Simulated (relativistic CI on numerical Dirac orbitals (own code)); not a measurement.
## Electric-dipole transitions in Lr⁹⁴⁺

Calculated at this level of theory: Dirac-Coulomb-Breit CI, orbitals from a KLI potential per configuration, a model potential for QED, unscaled Slater integrals (own radial code, finite nucleus).

Configuration list (outside the closed core 1s2): 2s²2p⁵, 2s2p⁶, 2s²2p⁴3s, 2s²2p⁴3p, 2s²2p⁴3d, 2p⁶3s, 2p⁶3p, 2s2p⁵3s, 2p⁶3d, 2s2p⁵3p, 2s²2p⁴4s, 2s2p⁵3d, 2s²2p⁴4p, 2s²2p⁴4d, 2s²2p⁴4f, 2s²2p³3s². Levels of other configurations are missing.

```
λ vac (Å)                 Lower                  Upper   A (s⁻¹)        gf  Branching (%)
   0.4849     2s²2p⁵ ²P°3/2 [1]    2s²2p⁴3d ²D3/2 [89]  8.27e+15  1.17e+00           97.0
   0.4851     2s²2p⁵ ²P°3/2 [1]    2s²2p⁴3d ²F5/2 [88]  6.13e+15  1.30e+00           99.3
   0.6512     2s²2p⁵ ²P°3/2 [1]    2s²2p⁴3d ²D5/2 [25]  3.66e+15  1.40e+00           99.9
   0.6513     2s²2p⁵ ²P°1/2 [2]    2s²2p⁴3d ²P1/2 [97]  1.16e+16  1.48e+00           99.8
   0.6514     2s²2p⁵ ²P°1/2 [2]    2s²2p⁴3d ²D3/2 [96]  1.11e+16  2.81e+00           99.4
   0.6517       2s2p⁶ ²S1/2 [3]   2s2p⁵3d ²P°3/2 [119]  8.12e+15  2.07e+00           90.6
   0.6534     2s²2p⁵ ²P°3/2 [1]    2s²2p⁴3d ²P3/2 [24]  7.95e+15  2.04e+00          100.0
   0.6535     2s²2p⁵ ²P°3/2 [1]    2s²2p⁴3d ²D5/2 [23]  7.15e+15  2.75e+00          100.0
   0.6552       2s2p⁶ ²S1/2 [3]   2s2p⁵3d ²P°1/2 [116]  1.14e+16  1.47e+00           96.0
   1.8493  2s²2p⁴3p ⁴D°7/2 [10]    2s²2p⁴4d ⁴F9/2 [58]  5.61e+14  2.88e+00           98.9
   1.8495  2s²2p⁴3p ²D°5/2 [11]    2s²2p⁴4d ²F7/2 [59]  4.34e+14  1.78e+00           76.5
   1.8997   2s²2p⁴3d ²F7/2 [15]   2s²2p⁴4f ²G°9/2 [63]  1.13e+15  6.11e+00           92.9
   1.9003   2s²2p⁴3d ²D3/2 [19]   2s²2p⁴4f ²F°5/2 [74]  1.08e+15  3.52e+00           89.1
   1.9005   2s²2p⁴3d ⁴D5/2 [16]   2s²2p⁴4f ²G°7/2 [64]  8.56e+14  3.71e+00           70.6
   1.9991   2s²2p⁴3d ⁴F9/2 [20]  2s²2p⁴4f ⁴G°11/2 [69]  1.14e+15  8.18e+00           99.5
   1.9992   2s²2p⁴3d ²F7/2 [21]   2s²2p⁴4f ²G°9/2 [70]  9.89e+14  5.93e+00           87.0
   2.0049   2s²2p⁴3d ²D5/2 [25]   2s²2p⁴4f ²F°7/2 [75]  1.11e+15  5.36e+00           96.4
   2.0168   2s²2p⁴3d ²D5/2 [23]   2s²2p⁴4f ²F°7/2 [71]  8.47e+14  4.13e+00           72.2
   5.5542    2s²2p⁴3s ⁴P5/2 [4]   2s²2p⁴3p ⁴D°7/2 [10]  5.29e+13  1.96e+00           93.1
   5.5964   2s²2p⁴3p ²D°5/2 [7]    2s²2p⁴3d ²F7/2 [15]  3.73e+13  1.40e+00          100.0
```

Terms are leading LS components. Brackets give the number of a level in order of energy, since labels repeat. The list gives strong lines, with weight on those to low levels, without lines whose two gauges differ by over a factor of 2.5, among the lowest 178 of 205 levels, so that lines to higher ones, which can be the strongest, are missing. Levels whose partners in the same complex of configurations lie outside the list can be far off, and so can their lines. Rates are taken at the computed energies, electric ones in the length gauge.

At this charge energies of transitions that change n are usually good to better than 1 %, and those within a shell (Δn = 0) to a few per cent.

LS names give the leading component of a level, which can be under half, so a name can repeat, a term be missing and a line seem to break the LS rules.

Run time: the run behind this took 0.76 s (wall time) on one thread (processor not recorded).
